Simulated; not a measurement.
Results at the PBE0-D4/def2-TZVP geometry: size of the dipole moment (PBE/def2-TZVPP) 1.37 D; HOMO energy (B3LYP/def2-TZVPP) -8.04 eV; ideal-gas entropy at 298 K and 1 bar (rigid rotor, harmonic PBE0-D4/def2-TZVP) 362 J/(mol·K).

Each molecule was computed in one conformer, which needn't be the lowest.

Task: Which molecule gave them?
A. `B1N[SiH2][SiH2]1`
B. `[ZnH][O][SiH2]Br`
C. `BOCO`
D. `CN1BC1F`

Result: B. The others give `BOCO`: 1.55, -8.46, 294; `B1N[SiH2][SiH2]1`: 1.29, -6.94, 311; `CN1BC1F`: 2.61, -7.58, 308.

B3LYP here is the variant with VWN-RPA as its local correlation; programs differ in this.

Wall times of runs on species here: PBE0-D4/def2-TZVP vibrational analysis (4 runs), 2 to 9.2 min each. They ran on 2 to 4 threads of various AMD EPYC, Arm Neoverse and Intel Xeon processors. Shared hosts; development build.
